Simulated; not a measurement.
Nudged elastic band run: BrFGeH₄

Input file:

```yaml
crystal:
  periodic: [false, false, false]
  atoms:
    - { symbol: Ge, position_ang: [0.545079, -0.217005, -0.106189] }
    - { symbol: H, position_ang: [1.131302, -0.726483, 1.213598] }
    - { symbol: H, position_ang: [1.529382, 0.634696, -0.912839] }
    - { symbol: F, position_ang: [-0.756539, 0.88103, 0.346233] }
    - { symbol: H, position_ang: [-0.116987, -1.320333, -0.936503] }
    - { symbol: Br, position_ang: [-3.526569, 0.230675, 2.167658] }
    - { symbol: H, position_ang: [-2.388268, 0.63482, 1.379842] }
basis:
  gaussian: { orbitals: def2-mTZVP }
hamiltonian:
  xc: pbe0
neb:
  order_check: false
  images: 7
  f_tol: 0.05
  max_iterations: 60
  final_atoms:
    - { symbol: Ge, position_ang: [-0.66805241, 0.38997604, -0.45099056] }
    - { symbol: H, position_ang: [0.62481054, -1.2234518, 2.57439765] }
    - { symbol: H, position_ang: [0.54166048, 1.12359203, 0.12892175] }
    - { symbol: F, position_ang: [-0.98347049, 1.08589967, -2.00975982] }
    - { symbol: H, position_ang: [-0.53371501, -1.11934007, -0.6554282] }
    - { symbol: Br, position_ang: [-2.50717911, 0.81716038, 0.84893888] }
    - { symbol: H, position_ang: [-0.05665399, -0.95643625, 2.71572029] }
  initial_path:
    images:
      - { positions_ang: [[0.545079, -0.217005, -0.106189], [1.131302, -0.726483, 1.213598], [1.529382, 0.634696, -0.912839], [-0.756539, 0.88103, 0.346233], [-0.116987, -1.320333, -0.936503], [-3.526569, 0.230675, 2.167658], [-2.388268, 0.63482, 1.379842]] }
      - { positions_ang: [[0.39740714, -0.14096296, -0.09022941], [0.88257856, -0.60883924, 1.36458208], [1.48698322, 0.52510293, -0.85640102], [-0.78687292, 1.04272681, 0.19301818], [-0.29523008, -1.25813278, -0.87904104], [-3.27351499, 0.15138854, 1.88499025], [-1.99395094, 0.40611669, 1.53488095]] }
      - { positions_ang: [[0.24973528, -0.06492092, -0.07426983], [0.63385513, -0.49119548, 1.51556616], [1.44458443, 0.41550986, -0.79996303], [-0.81720683, 1.20442363, 0.03980337], [-0.47347316, -1.19593255, -0.82157907], [-3.02046098, 0.07210209, 1.6023225], [-1.59963387, 0.17741338, 1.6899199]] }
      - { positions_ang: [[0.10206342, 0.01112112, -0.05831024], [0.38513169, -0.37355172, 1.66655024], [1.40218565, 0.30591679, -0.74352505], [-0.84754075, 1.36612044, -0.11341145], [-0.65171624, -1.13373233, -0.76411711], [-2.76740697, -0.00718437, 1.31965475], [-1.20531681, -0.05128993, 1.84495886]] }
      - { positions_ang: [[-0.04560843, 0.08716316, -0.04235066], [0.13640825, -0.25590797, 1.81753432], [1.35978686, 0.19632372, -0.68708707], [-0.87787467, 1.52781726, -0.26662626], [-0.82995931, -1.0715321, -0.70665515], [-2.51435295, -0.08647082, 1.036987], [-0.81099974, -0.27999324, 1.99999781]] }
      - { positions_ang: [[-0.20121943, 0.16286638, -0.14451063], [0.25850882, -0.49779392, 2.00675015], [1.15525527, 0.42814079, -0.48308486], [-0.90427362, 1.41733786, -0.70240965], [-0.75589824, -1.0834841, -0.69384841], [-2.51255949, 0.13943698, 0.98997497], [-0.62241331, -0.449104, 2.17892843]] }
      - { positions_ang: [[-0.35683042, 0.2385696, -0.24667061], [0.38060939, -0.73967988, 2.19596599], [0.95072367, 0.65995787, -0.27908266], [-0.93067258, 1.30685847, -1.13819304], [-0.68183716, -1.09543609, -0.68104167], [-2.51076603, 0.36534478, 0.94296294], [-0.43382687, -0.61821475, 2.35785905]] }
      - { positions_ang: [[-0.51244142, 0.31427282, -0.34883058], [0.50270997, -0.98156584, 2.38518182], [0.74619207, 0.89177495, -0.07508045], [-0.95707154, 1.19637907, -1.57397643], [-0.60777608, -1.10738808, -0.66823493], [-2.50897257, 0.59125258, 0.89595091], [-0.24524043, -0.7873255, 2.53678967]] }
      - { positions_ang: [[-0.66805241, 0.38997604, -0.45099056], [0.62481054, -1.2234518, 2.57439765], [0.54166048, 1.12359203, 0.12892175], [-0.98347049, 1.08589967, -2.00975982], [-0.53371501, -1.11934007, -0.6554282], [-2.50717911, 0.81716038, 0.84893888], [-0.05665399, -0.95643625, 2.71572029]] }
```

Launched with:

```bash
$ dft run input.yaml --threads 2 --pin off --max-ram 3072MiB --backend cpu --events-out ev --progress --plain --runs-dir out
```

Output, in part (warnings, iteration lines, the closing report on the highest movable image, with atoms numbered from 0):

```
NEB end point (image 0): max|allowed force component| = 8.436e-3 eV/Å (the criterion of neb.relax_end_points is 1.000e-2)
NEB end point (image 8): max|allowed force component| = 1.344e-2 eV/Å (the criterion of neb.relax_end_points is 1.000e-2)
NEB iter   1: max|band force component| = 9.386e0 eV/Å  barrier→ = 3.1364 eV  barrier← = 3.7074 eV  Δτ_max = 0.2000 Å  (228 SCF iters)
NEB iter   2: max|band force component| = 4.546e0 eV/Å  barrier→ = 2.1890 eV  barrier← = 2.7600 eV  Δτ_max = 0.2000 Å  (201 SCF iters)
NEB iter   3: max|band force component| = 2.104e0 eV/Å  barrier→ = 1.7274 eV  barrier← = 2.2984 eV  Δτ_max = 0.1856 Å  (198 SCF iters)
NEB iter   4: max|band force component| = 6.185e-1 eV/Å  barrier→ = 1.6544 eV  barrier← = 2.2254 eV  Δτ_max = 0.2000 Å  (195 SCF iters)
NEB iter   5: max|band force component| = 6.647e-1 eV/Å  barrier→ = 1.4564 eV  barrier← = 2.0273 eV  Δτ_max = 0.0997 Å  (199 SCF iters)
NEB iter   6: max|band force component| = 7.769e-1 eV/Å  barrier→ = 1.2999 eV  barrier← = 1.8708 eV  CI = image 4  Δτ_max = 0.1012 Å  (196 SCF iters)
NEB iter   7: max|band force component| = 7.763e-1 eV/Å  barrier→ = 1.5486 eV  barrier← = 2.1196 eV  CI = image 4  Δτ_max = 0.1027 Å  (194 SCF iters)
NEB iter   8: max|band force component| = 7.712e-1 eV/Å  barrier→ = 1.7745 eV  barrier← = 2.3455 eV  CI = image 4  Δτ_max = 0.1002 Å  (192 SCF iters)
NEB iter   9: max|band force component| = 4.859e-1 eV/Å  barrier→ = 1.8253 eV  barrier← = 2.3962 eV  CI = image 4  Δτ_max = 0.1943 Å  (195 SCF iters)
NEB iter  10: max|band force component| = 1.631e0 eV/Å  barrier→ = 1.8153 eV  barrier← = 2.3863 eV  CI = image 4  Δτ_max = 0.1029 Å  (190 SCF iters)
NEB iter  11: max|band force component| = 4.760e-1 eV/Å  barrier→ = 1.8108 eV  barrier← = 2.3818 eV  CI = image 4  Δτ_max = 0.0743 Å  (196 SCF iters)
NEB iter  12: max|band force component| = 1.208e-1 eV/Å  barrier→ = 1.8074 eV  barrier← = 2.3783 eV  CI = image 4  Δτ_max = 0.0254 Å  (176 SCF iters)
NEB iter  13: max|band force component| = 7.462e-2 eV/Å  barrier→ = 1.8061 eV  barrier← = 2.3771 eV  CI = image 4  Δτ_max = 0.0421 Å  (170 SCF iters)
NEB iter  14: max|band force component| = 4.094e-2 eV/Å  barrier→ = 1.8051 eV  barrier← = 2.3760 eV  CI = image 4  Δτ_max = 0.0166 Å  (169 SCF iters)
NEB iter  15: max|band force component| = 3.936e-2 eV/Å  barrier→ = 1.8044 eV  barrier← = 2.3754 eV  CI = image 4  Δτ_max = 0.0189 Å  (26 SCF iters)
NEB iter  16: max|band force component| = 6.669e-2 eV/Å  barrier→ = 1.8040 eV  barrier← = 2.3749 eV  CI = image 4  Δτ_max = 0.0434 Å  (23 SCF iters)
NEB iter  17: max|band force component| = 7.283e-2 eV/Å  barrier→ = 1.8037 eV  barrier← = 2.3747 eV  CI = image 4  Δτ_max = 0.0218 Å  (190 SCF iters)
NEB iter  18: max|band force component| = 5.218e-2 eV/Å  barrier→ = 1.8036 eV  barrier← = 2.3746 eV  CI = image 4  Δτ_max = 0.0217 Å  (161 SCF iters)
NEB iter  19: max|band force component| = 1.306e-2 eV/Å  barrier→ = 1.8036 eV  barrier← = 2.3745 eV  CI = image 4  Δτ_max = 0.0000 Å  (344 SCF iters)
Total energy: -129328.50698152 eV, -4752.7349695603 hartree
Atom 0 at    -0.192021     0.095171    -0.066993 Å, force     0.007276    -0.002036     0.001422 eV/Å
Atom 1 at     0.102912    -0.651402     1.508590 Å, force    -0.002101    -0.001685     0.007777 eV/Å
Atom 2 at     1.290239     0.502114    -0.091360 Å, force    -0.000024     0.002639    -0.000569 eV/Å
Atom 3 at    -0.874092     1.538914    -0.756277 Å, force    -0.007482     0.000799    -0.000871 eV/Å
Atom 4 at    -0.672431    -1.146436    -0.805238 Å, force    -0.002658    -0.000122    -0.003073 eV/Å
Atom 5 at    -2.424123     0.213767     1.595969 Å, force     0.004735     0.005081    -0.003546 eV/Å
Atom 6 at    -0.813083    -0.434729     1.767108 Å, force     0.000254    -0.004675    -0.001140 eV/Å
Dipole moment:     0.645828    -0.444437    -0.094111 e Å
```

The run converged. The band force fell under the threshold earlier too, but the program's further tests of the path sent the band on. Neighbouring images differ by up to 1.3 eV, so the band resolves the path poorly. A vibrational analysis at the climbing image gives one clearly imaginary mode, 1059i cm⁻¹: a first-order saddle point. The orbitals stay closed-shell, which can raise the energy where a bond breaks towards radicals; this wasn't checked here.

Final band (atoms are numbered from 1 in the order of the input):

| image | path coordinate (Å) | energy (kcal/mol) | Ge1–H2 (Å) | Br6–H7 (Å) | Ge1–Br6 (Å) |
| --- | --- | --- | --- | --- | --- |
| 0 | 0.00 | 0.0 | 1.53 | 1.44 | 4.68 |
| 1 | 1.01 | 0.5 | 1.53 | 1.44 | 4.16 |
| 2 | 2.01 | 4.0 | 1.54 | 1.43 | 4.11 |
| 3 | 3.01 | 10.9 | 1.56 | 1.45 | 3.49 |
| 4 | 4.02 | 41.6 | 1.77 | 1.75 | 2.79 |
| 5 | 4.72 | 13.3 | 2.16 | 2.15 | 2.43 |
| 6 | 5.43 | -6.8 | 2.64 | 2.53 | 2.31 |
| 7 | 6.13 | -12.5 | 3.16 | 3.04 | 2.30 |
| 8 | 6.84 | -13.2 | 3.66 | 3.55 | 2.29 |

The run took 4.9 min on 2 threads of Intel(R) Xeon(R) Platinum 8375C CPU @ 2.90GHz (Ice Lake), on a shared host, peak memory 0.27 GiB.
